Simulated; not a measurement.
Harmonic frequencies (cm⁻¹) at PBE0-D4/def2-TZVP from the program: 66, 116, 120, 173, 229, 276, 540, 640, 654, 816, 850, 854, 1057, 1250, 1450, 1462, 2199, 3079, 3184, 3194, 3863.

Each molecule was computed in one conformer, which needn't be the lowest.

(1) Which molecule is it?
A. `NC1(F)C=C1`
B. `C[Te][AsH]O`
C. `FCOCS`
D. `C=CC(=[Se])[SeH]`

Results:

(1) B.

Wall-clock times of runs on species here: PBE0-D4/def2-TZVP vibrational analysis (4 runs), 97 s to 3.8 min each. They ran on 2 to 4 threads of various Arm Neoverse and Intel Xeon processors (where recorded). Some shared hosts; development build.
